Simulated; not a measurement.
Results of a calculation; reference values are marked as such.
Rg0.25+, configuration [Rn] 5f(5/2: 6, 7/2: 7.75) 6d10 7s1 (fractional occupations, a model configuration). Level of theory: Dirac Kohn-Sham, BLYP, spin-unpolarised, spherical densities, finite nucleus; Fermi nuclear charge, rms radius 6.05 fm (estimated from 0.836 A^(1/3) + 0.57 fm) (a radial shooting solver on a logarithmic mesh with Libxc functionals).

X-ray form factor f0, the Fourier transform of the density (f0(0) = 110.75):

sin(theta)/lambda (1/angstrom),f0 (electrons)
0.05,109.384
0.1,105.725
0.15,100.730
0.2,95.280
0.25,89.905
0.3,84.843
0.4,75.865
0.5,68.292
0.6,61.870
0.8,51.707
1,44.239
1.25,37.482
1.5,32.429
2,24.640

Run time: the calculation behind this needed 0.21 s (wall time) on one thread (processor not recorded).
